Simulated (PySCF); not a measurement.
A geometry optimisation, step by step.

trans-W(N2)2(CO)4, C4N4O4W (singlet state).
Bonds: W1–N2, W1–N4, W1–C6, W1–C8, W1–C10, W1–C12, N2–N3, N4–N5, C6–O7, C8–O9, C10–O11, C12–O13.

Computed by this run: PBE0-D3(BJ)/def2-SVP geometry optimisation, gas phase, def2 core potentials past Kr in PySCF 2.14.0; density fitting, grid level 1; the optimiser is geomeTRIC in internal coordinates, started from a GFN2-xTB structure with every atom displaced at random (about 0.03 Å). The frame can shift and turn from step to step; on so coarse a grid that alone can change the energy by a few meV, and forces under 0.02 eV/Å are noise.

Step 0: E = -20089.6762 eV, largest atomic force 6.068 eV/Å
```
atom  x, y, z in Å  |  force x, y, z in eV/Å
W1      0.062   -0.077    0.013   -1.508   4.254  -1.430
N2     -0.025   -0.016    1.923    0.118  -0.540   0.480
N3     -0.075   -0.010    3.014   -0.191   0.221   3.777
N4      0.110    0.009   -1.939   -0.718  -0.742  -5.835
N5      0.008   -0.017   -3.071    0.528   0.343   2.819
C6      2.004    0.024    0.000    5.964  -0.807   0.468
O7      3.181    0.011    0.007   -3.067   0.375  -0.157
C8     -1.968    0.007   -0.025   -5.987  -0.814   0.558
O9     -3.156    0.001    0.042    4.754   0.306  -0.448
C10    -0.018    2.007    0.034    0.237   0.147  -0.123
O11    -0.045    3.142    0.035   -0.094   0.457   0.056
C12     0.027   -2.012    0.019    0.219   1.095  -0.132
O13    -0.073   -3.121   -0.031   -0.255  -4.293  -0.033
```

Step 1: E = -20090.8455 eV, largest atomic force 1.794 eV/Å
```
atom  x, y, z in Å  |  force x, y, z in eV/Å
W1      0.042   -0.044   -0.002   -0.448   1.731  -0.144
N2      0.025   -0.032    2.032   -0.144  -0.182   0.612
N3      0.015   -0.034    3.143    0.025   0.060   0.195
N4      0.039    0.022   -2.045   -0.291  -0.409  -1.484
N5     -0.060    0.014   -3.159    0.251   0.150   0.815
C6      2.069    0.010    0.063    1.615  -0.364   0.006
O7      3.222    0.009    0.098   -0.979   0.150  -0.029
C8     -2.029    0.008   -0.065   -1.140  -0.416   0.359
O9     -3.180    0.018   -0.035    1.018   0.126  -0.172
C10    -0.026    2.061    0.000    0.195  -0.607  -0.023
O11    -0.055    3.199   -0.004   -0.063   0.312   0.022
C12     0.023   -2.074    0.012   -0.096   0.209  -0.249
O13    -0.055   -3.209   -0.016    0.057  -0.759   0.091
```

Step 2: E = -20090.9295 eV, largest atomic force 0.596 eV/Å
```
atom  x, y, z in Å  |  force x, y, z in eV/Å
W1      0.035   -0.019    0.004   -0.254   0.382  -0.183
N2     -0.102    0.003    2.069    0.331  -0.119   0.481
N3     -0.170    0.019    3.181   -0.060   0.019  -0.296
N4      0.084   -0.006   -2.073   -0.242  -0.074   0.090
N5      0.051   -0.012   -3.183    0.102   0.036  -0.174
C6      2.095    0.015   -0.045   -0.070  -0.102   0.340
O7      3.236    0.034   -0.071    0.189   0.030  -0.085
C8     -2.038   -0.022    0.016    0.546  -0.011  -0.057
O9     -3.176   -0.014    0.053   -0.532  -0.002  -0.031
C10     0.022    2.049    0.044   -0.013  -0.198  -0.115
O11     0.011    3.190    0.066    0.004   0.245   0.036
C12     0.018   -2.072   -0.010   -0.078  -0.364  -0.039
O13    -0.034   -3.217   -0.030    0.076   0.157   0.034
```

Step 3: E = -20090.9564 eV, largest atomic force 0.515 eV/Å
```
atom  x, y, z in Å  |  force x, y, z in eV/Å
W1      0.012    0.001   -0.006    0.115  -0.341   0.066
N2      0.011   -0.023    2.076   -0.114   0.092   0.122
N3      0.008   -0.026    3.188    0.022  -0.030  -0.151
N4     -0.001    0.011   -2.094    0.025   0.021   0.383
N5     -0.039    0.018   -3.202    0.029  -0.007  -0.309
C6      2.082   -0.002    0.066   -0.411   0.116  -0.219
O7      3.222    0.010    0.096    0.368  -0.044   0.071
C8     -2.056   -0.015   -0.043    0.491   0.135   0.072
O9     -3.195   -0.006   -0.052   -0.476  -0.056  -0.020
C10     0.001    2.056    0.001   -0.035   0.119   0.027
O11    -0.011    3.199    0.011    0.016   0.069  -0.011
C12     0.010   -2.064   -0.009   -0.081  -0.375  -0.035
O13    -0.014   -3.210   -0.009    0.051   0.302   0.006
```

Step 4: E = -20090.9676 eV, largest atomic force 0.118 eV/Å
```
atom  x, y, z in Å  |  force x, y, z in eV/Å
W1      0.015   -0.007   -0.001   -0.023   0.013  -0.044
N2     -0.017   -0.017    2.079    0.010   0.018   0.000
N3     -0.038   -0.017    3.190   -0.001  -0.010   0.008
N4      0.024    0.006   -2.084   -0.042  -0.009  -0.008
N5      0.000    0.011   -3.195    0.043   0.004   0.040
C6      2.084    0.000    0.030    0.020   0.025  -0.023
O7      3.227    0.007    0.043   -0.043  -0.012   0.009
C8     -2.053   -0.010   -0.024   -0.087   0.029   0.040
O9     -3.197   -0.005   -0.024    0.115  -0.017  -0.022
C10    -0.001    2.065    0.011    0.015  -0.022   0.014
O11    -0.014    3.208    0.022   -0.001  -0.046  -0.008
C12     0.011   -2.074   -0.009   -0.036  -0.033  -0.006
O13    -0.010   -3.218   -0.014    0.029   0.061   0.002
```

Step 5: E = -20090.9687 eV, largest atomic force 0.037 eV/Å
```
atom  x, y, z in Å  |  force x, y, z in eV/Å
W1      0.011   -0.006    0.000    0.003   0.006  -0.021
N2     -0.019   -0.014    2.081    0.012   0.001   0.007
N3     -0.039   -0.015    3.192    0.000  -0.004  -0.011
N4      0.024    0.004   -2.082   -0.035  -0.005   0.011
N5      0.012    0.009   -3.193    0.030   0.002   0.005
C6      2.079    0.005    0.023    0.011  -0.012  -0.002
O7      3.223    0.013    0.035   -0.014   0.001   0.002
C8     -2.055   -0.011   -0.021   -0.017   0.015   0.022
O9     -3.199   -0.010   -0.024    0.009  -0.007  -0.014
C10     0.003    2.061    0.013   -0.007  -0.004   0.003
O11    -0.005    3.204    0.024    0.004   0.005  -0.004
C12     0.006   -2.074   -0.010   -0.012  -0.015   0.003
O13    -0.010   -3.217   -0.015    0.017   0.016  -0.001
```

Step 6: E = -20090.9692 eV, largest atomic force 0.047 eV/Å
```
atom  x, y, z in Å  |  force x, y, z in eV/Å
W1      0.007   -0.004    0.001   -0.003  -0.036   0.003
N2     -0.018   -0.015    2.083    0.006   0.008  -0.008
N3     -0.034   -0.020    3.194    0.003  -0.003  -0.003
N4      0.024    0.007   -2.079   -0.016   0.001   0.021
N5      0.028    0.013   -3.190    0.010  -0.001  -0.026
C6      2.074   -0.003    0.018   -0.015   0.013   0.012
O7      3.217   -0.002    0.028    0.018  -0.003  -0.004
C8     -2.059   -0.004   -0.016    0.030  -0.010  -0.001
O9     -3.202   -0.005   -0.025   -0.047   0.002  -0.002
C10    -0.005    2.061    0.011    0.019   0.014   0.009
O11    -0.014    3.205    0.018   -0.002   0.018  -0.004
C12     0.008   -2.071   -0.008   -0.005   0.024   0.003
O13     0.006   -3.215   -0.012    0.003  -0.027  -0.002
```

Step 7: E = -20090.9694 eV, largest atomic force 0.040 eV/Å
```
atom  x, y, z in Å  |  force x, y, z in eV/Å
W1      0.003   -0.004    0.001    0.011  -0.006   0.021
N2     -0.014   -0.014    2.083   -0.011  -0.002  -0.020
N3     -0.026   -0.019    3.194    0.005   0.000   0.013
N4      0.020    0.005   -2.079    0.000   0.006   0.002
N5      0.031    0.011   -3.190   -0.001  -0.002  -0.010
C6      2.070    0.002    0.019   -0.015  -0.011  -0.001
O7      3.214    0.004    0.030    0.011   0.003  -0.001
C8     -2.064   -0.008   -0.017    0.008  -0.003  -0.006
O9     -3.208   -0.012   -0.029   -0.008   0.003   0.004
C10     0.000    2.063    0.013   -0.012   0.009  -0.004
O11    -0.004    3.206    0.019    0.005  -0.006   0.001
C12     0.004   -2.072   -0.009    0.007   0.039   0.004
O13     0.005   -3.215   -0.013   -0.002  -0.030  -0.002
```

Step 8: E = -20090.9694 eV, largest atomic force under 0.02 eV/Å
```
atom  x, y, z in Å  |  force x, y, z in eV/Å
W1      0.003   -0.004    0.001    0.003  -0.005   0.006
N2     -0.015   -0.015    2.083   -0.004   0.002  -0.006
N3     -0.027   -0.020    3.194    0.003  -0.001   0.003
N4      0.021    0.006   -2.079   -0.002   0.001  -0.006
N5      0.030    0.012   -3.190    0.001  -0.001   0.003
C6      2.071    0.000    0.019   -0.002  -0.002   0.001
O7      3.214    0.002    0.030    0.001   0.000  -0.001
C8     -2.064   -0.008   -0.017   -0.001  -0.001  -0.002
O9     -3.207   -0.010   -0.027    0.001   0.001   0.002
C10    -0.001    2.063    0.012   -0.004   0.004   0.001
O11    -0.005    3.207    0.017    0.003  -0.003  -0.001
C12     0.005   -2.071   -0.008    0.002   0.013   0.000
O13     0.006   -3.215   -0.012    0.000  -0.010  -0.001
```

Task: Summarise the path.

Result: The energy falls by 124.78 kJ/mol from step 0 to step 8; nine tenths of that is first reached at step 1. It falls at every step. The largest force goes from 6.068 to under 0.02 eV/Å. Among the bonds W1–N2 changes most, from 1.913 to 2.081 Å; the atoms move by 0.113 Å rms after alignment.

Task: Follow the three bonds and two angles with the largest change from start to end.

Result: 
```tsv
step	E above end (kJ/mol)	largest force (eV/Å)	W1–N2 (Å)	W1–C12 (Å)	W1–N4 (Å)	W1–N4–N5 (°)	C6–W1–C8 (°)
0	124.78	6.068	1.913	1.936	1.955	172.4	174.5
1	11.96	1.794	2.034	2.030	2.045	174.5	177.0
2	3.85	0.596	2.070	2.053	2.078	176.9	178.6
3	1.26	0.515	2.082	2.065	2.088	178.4	178.9
4	0.17	0.118	2.080	2.068	2.084	178.6	179.8
5	0.07	0.037	2.081	2.067	2.082	179.0	179.8
6	0.02	0.047	2.082	2.068	2.081	179.7	180.0
7	0.00	0.040	2.082	2.068	2.080	179.9	180.0
8	0.00	under 0.02	2.081	2.068	2.081	180.0	180.0
```

What follows is the cost of the whole optimisation. On Intel Xeon Platinum 8488C, one thread, shared host with 96 logical CPUs at a one-minute load of 36, this took 4.0 min wall and 0.96 GiB of memory at its peak.
